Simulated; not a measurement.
All-electron atom: Ge3+ in [Ne] 3s2 3p5.75 3d10 4s1 4f0.25 (fractional occupations, a model configuration). All-electron calculation, scalar-relativistic Kohn-Sham, PW91, spin-polarised, spherical densities, finite nucleus; open shells are filled with parallel spins first; Fermi nuclear charge, rms radius 4.0742 fm. Program: a radial shooting solver on a logarithmic mesh with Libxc functionals.

Normalised radial functions P(r) = r R(r), r in bohr:

r,3s down,3d down,4s up
0.006744,0.2486,0.0001,0.0853
0.007788,0.2757,0.0002,0.0946
0.009067,0.3056,0.0003,0.1048
0.01047,0.3343,0.0005,0.1147
0.01209,0.3625,0.0007,0.1244
0.01397,0.3891,0.0011,0.1335
0.01626,0.4134,0.0017,0.1418
0.01878,0.4309,0.0025,0.1477
0.02169,0.4403,0.0037,0.1509
0.02504,0.4387,0.0056,0.1502
0.02892,0.4227,0.0082,0.1446
0.03367,0.3864,0.0123,0.1320
0.03889,0.3301,0.0179,0.1125
0.04491,0.2498,0.0259,0.0847
0.05186,0.1441,0.0373,0.0482
0.06038,0.0060,0.0540,0.0005
0.06973,-0.1458,0.0761,-0.0518
0.08053,-0.3098,0.1058,-0.1081
0.093,-0.4730,0.1452,-0.1638
0.1074,-0.6178,0.1964,-0.2126
0.125,-0.7268,0.2653,-0.2481
0.1444,-0.7644,0.3461,-0.2580
0.1668,-0.7170,0.4423,-0.2374
0.1926,-0.5712,0.5526,-0.1817
0.2242,-0.3097,0.6804,-0.0853
0.259,0.0230,0.8061,0.0343
0.2991,0.4036,0.9275,0.1666
0.3454,0.7835,1.0345,0.2907
0.3989,1.1086,1.1161,0.3825
0.4643,1.3388,1.1634,0.4194
0.5363,1.4191,1.1646,0.3811
0.6193,1.3633,1.1219,0.2680
0.7153,1.1963,1.0396,0.0900
0.8327,0.9471,0.9186,-0.1440
0.9616,0.6919,0.7828,-0.3781
1.111,0.4596,0.6376,-0.5908
1.283,0.2753,0.4942,-0.7518
1.481,0.1471,0.3623,-0.8386
1.724,0.0661,0.2439,-0.8386
1.991,0.0268,0.1559,-0.7574
2.3,0.0092,0.0917,-0.6189
2.656,0.0026,0.0483,-0.4558
3.092,0.0005,0.0213,-0.2924
3.571,0.0001,0.0085,-0.1687
4.124,0.0000,0.0029,-0.0845
4.763,0.0000,0.0008,-0.0362
5.501,0.0000,0.0002,-0.0129
6.404,0.0000,0.0000,-0.0034
7.396,0.0000,0.0000,-0.0008
8.541,0.0000,0.0000,-0.0001
9.864,0.0000,0.0000,0.0000
11.48,0.0000,0.0000,0.0000
13.26,0.0000,0.0000,0.0000
15.32,0.0000,0.0000,0.0000

3s down: eigenvalue -207.11 eV, 2 radial nodes at r = 0.0607, 0.257 bohr, <r> = 0.623 bohr, 90 % of the charge inside 0.930 bohr. 3d down: eigenvalue -67.455 eV, 0 radial nodes, <r> = 0.713 bohr, 90 % of the charge inside 1.20 bohr. 4s up: eigenvalue -43.521 eV, 3 radial nodes at r = 0.0605, 0.249, 0.760 bohr, <r> = 1.81 bohr, 90 % of the charge inside 2.64 bohr.

Time and hardware: the run behind this needed 0.28 s of wall time on one thread (processor not recorded).
